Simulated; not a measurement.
Results of a calculation; reference values are marked as such.
Question: All-electron atom: the protactinium ion Pa4+ in [Rn] 5f1. Code: a radial shooting solver on a logarithmic mesh with Libxc functionals. Model: scalar-relativistic Kohn-Sham, r2SCAN, spin-polarised, spherical densities, finite nucleus; open shells are filled with parallel spins first (spin-orbit coupling, left out, can overturn this in heavy ions); meta-GGA in the generalised Kohn-Sham scheme; Fermi nuclear charge, rms radius 5.6995 fm. Some entries of the table are withheld. Estimate them.

orbital  occ.  eigenvalue (Ry)  <r> (bohr)  r(max) (bohr)
1s down     1        -8309.408     0.01388       0.008288
1s up       1        -8309.408     0.01388       0.008288
2s down     1        -1552.148     0.05826        0.04911
2s up       1        -1552.147     0.05826        0.04911
2p down     3        -1295.301     0.05413        0.04184
2p up       3        -1295.300     0.05413        0.04184
3s up       1        -393.5737      0.1502         0.1388
3s down     1        -393.5642      0.1502         0.1388
3p up       3        -321.7981      0.1542         0.1413
3p down     3        -321.7883      0.1542         0.1413
3d up       5        -258.1499      0.1403         0.1156
3d down     5        -258.1426      0.1403         0.1156
4s up       1        -102.2623      0.3258         0.3096
4s down     1        -102.2574      0.3258         0.3096
4p up       3        -78.71473      0.3502         0.3301
4p down     3        -78.71138      0.3502         0.3301
4d up       5        -54.47548      0.3640         0.3335
4d down     5        -54.47151      0.3640         0.3335
4f up       7        -28.69734      0.3623         0.2914
4f down     7        -28.68917      0.3623         0.2914
5s up       1        -24.77189      0.6837         0.6474
5s down     1        -24.74333      0.6832         0.6471
5p up       3        -17.55782      0.7679         0.7177
5p down     3        -17.51632      0.7672         0.7172
5d up       5         -9.75877      0.9034         0.8133
5d down     5         -9.70288      0.9024         0.8126
6s up       1         -6.07299       1.485          1.377
6s down     1         -6.01814       1.490          1.379
6p up       3         -4.22594       1.762            (1)
6p down     3         -4.18384       1.768            (2)
5f up       1         -2.77527       1.379            (3)
5f down     0         -2.71065       1.382            (4)
6d up       0         -2.32094         (5)          2.096
6d down     0         -2.27906         (6)          2.097
7s up       0         -2.08648       3.109          2.934
7s down     0         -2.03442       3.102          2.891
7p up       0         -1.58037       3.815          3.639

Answer: 
(1) 6p up r(max) (bohr): 1.616
(2) 6p down r(max) (bohr): 1.619
(3) 5f up r(max) (bohr): 1.082
(4) 5f down r(max) (bohr): 1.080
(5) 6d up <r> (bohr): 2.347
(6) 6d down <r> (bohr): 2.339

Run time: the calculation behind this took 0.29 s (wall time) on one thread (processor not recorded).
